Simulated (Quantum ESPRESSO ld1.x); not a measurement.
The numbers below are computed, except where a source is named.
Fr55+, configuration [Ar] 3d10 4s2 4p2.

Code: ld1.x of Quantum ESPRESSO 7.5. Model: non-relativistic Kohn-Sham, LDA (Slater exchange, VWN5 correlation), spin-unpolarised, spherical densities, point nucleus; relativity is left out, which matters for an element this heavy.

Energy parts (hartree):
part                       energy
total                 -20103.8447
kinetic                20100.6021
electron-nucleus      -43486.4954
Hartree                 3547.9827
exchange-correlation    -265.9341

Orbitals (lengths in bohr, moments of r in powers of bohr; r(max) is where P^2 peaks):
orbital  occ.  eigenvalue (hartree)      <r^2>      <r>  r(max)  <1/r>
1s          2            -3397.0258  0.0004042  0.01740   0.012  86.40
2s          2             -673.8039   0.006209  0.07282   0.063  20.48
2p          6             -654.9529   0.004563  0.06143   0.049  20.52
3s          2             -243.8124    0.03625   0.1786   0.168  8.199
3p          6             -235.0498    0.03301   0.1693   0.157  8.158
3d         10             -219.0341    0.02489   0.1466   0.123  8.080
4s          2             -122.9094     0.1320   0.3430   0.342  4.231
4p          2             -118.9826     0.1287   0.3375   0.336  4.188

The highest occupied level is 4p at -3237.7 eV. Summed over all electrons, <r^2> = 1.082 bohr^2, which gives a Langevin (diamagnetic) susceptibility term of -0.857 x 10^-6 cm^3/mol. Virial ratio -V/T = 2.00016. For comparison, the ionisation energy in NIST's Atomic Spectra Database is 3556 eV (theoretical). In exact Kohn-Sham theory the highest level is minus the ionisation energy, but local and semilocal functionals leave it too shallow, through self-interaction and a potential that decays too fast; potentials with the right tail come closer. The density falls to 0.001 e/bohr^3 at r = 0.84 bohr.

Beside tabulated values, note that spin-unpolarised runs miss the spin-polarisation part of the exchange energy of open shells.

Run time: the run behind this needed 0.83 s of wall time on one thread (processor not recorded).
